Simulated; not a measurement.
Consider the ligand exchange at a Ge–C bond: `[OH][GeH]([F])[CH2]Cl` + NH₃ → `[NH2][GeH]([OH])[F]` + `CCl`.

Program: an electronic-structure code. Geometries: PBE0-D4/def2-TZVP. ΔE: electronic, gas phase. CCSD(T)/CBS adds triple-zeta CCSD(T) − MP2 to the extrapolated MP2 energy (def2 sets, frozen cores). This one scheme is used for every species. For Ge outer-core shells are correlated without core-valence functions, which leaves a few kJ/mol of doubt a bond. Scalar relativity is left out up to krypton. One conformer a species, not always the lowest.

`[OH][GeH]([F])[CH2]Cl`:

Cartesian coordinates in Å:
```
O 1.164 -1.608 -0.121
Ge -0.214 -0.601 -0.540
F -1.646 -1.393 0.060
C -0.211 1.118 0.388
Cl 1.117 2.130 -0.227
H 1.290 -1.724 0.824
H -0.277 -0.547 -2.063
H -1.150 1.644 0.220
H -0.072 0.982 1.460
```

NH₃:

Cartesian coordinates in Å:
```
N 0.244 -0.005 -0.141
H 0.098 0.882 0.325
H -0.547 -0.152 -0.755
H 0.205 -0.724 0.571
```

`[NH2][GeH]([OH])[F]`:

```xyz
8

N    -0.852   -0.478    1.033
Ge   -0.075    0.125   -0.472
O     1.076    1.346    0.052
F     0.908   -1.067   -1.291
H    -0.224   -0.729    1.783
H    -1.579   -1.170    0.929
H    -1.098    0.585   -1.510
H     1.843    1.387   -0.525
```

`CCl`:

Cartesian coordinates in Å:
```
C 0.058 -0.132 0.020
Cl -0.647 1.477 -0.220
H 1.079 -0.124 -0.355
H -0.538 -0.858 -0.528
H 0.048 -0.362 1.083
```

```json
{"species": "`[OH][GeH]([F])[CH2]Cl`", "CCSD(T)/def2-TZVPP energy (Eh)": "-2750.71992"}
{"species": "NH₃", "CCSD(T)/def2-TZVPP energy (Eh)": "-56.47595"}
{"species": "`[NH2][GeH]([OH])[F]`", "CCSD(T)/def2-TZVPP energy (Eh)": "-2307.65085"}
{"species": "`CCl`", "CCSD(T)/def2-TZVPP energy (Eh)": "-499.56055"}
```

Task: Work out ΔE.

Result: ΔE = (-2307.65085) + (-499.56055) − (-2750.71992) − (-56.47595) = -0.01553 Eh = -40.8 kJ/mol. CCSD(T)/CBS gives -39.2 kJ/mol.

Largest T1 diagnostic among the species: 0.012.

From PBE to PBE0 (25 % exact exchange), in def2-TZVPP and without D4, ΔE moves by −3.5 kJ/mol. In def2-TZVPP, CCSD(T) changes the Hartree–Fock value by +16.2 kJ/mol (the triples alone add +2.1 kJ/mol) and MP2 changes it by +15.7 kJ/mol. The D4 term adds +4.0 kJ/mol with B3LYP and +2.4 kJ/mol with PBE0; it sums over pairs of atoms, weighted by their polarisabilities, and B3LYP, whose exchange is more repulsive, gets the larger term.

B3LYP here is the variant with VWN-RPA as its local correlation; programs differ in this.

Wall times of runs on species here (4 to 9 atoms): PBE0-D4/def2-TZVPP single point (4 runs), 0.46 to 3.9 s each on 2 to 4 threads; PBE0-D4/def2-TZVP relaxation (4 runs), 2.4 to 42 s each on 2 to 4 threads; PBE0-D4/def2-TZVP vibrational analysis (3 runs), 7.5 s to 2.5 min each on 2 threads; CCSD(T)/def2-TZVPP single point (4 runs), 1.6 s to 3.4 min each on 2 to 4 threads. They ran on various AMD EPYC and Arm Neoverse processors (where recorded). Some hosts were shared, so the times are rough. The program was a development build.
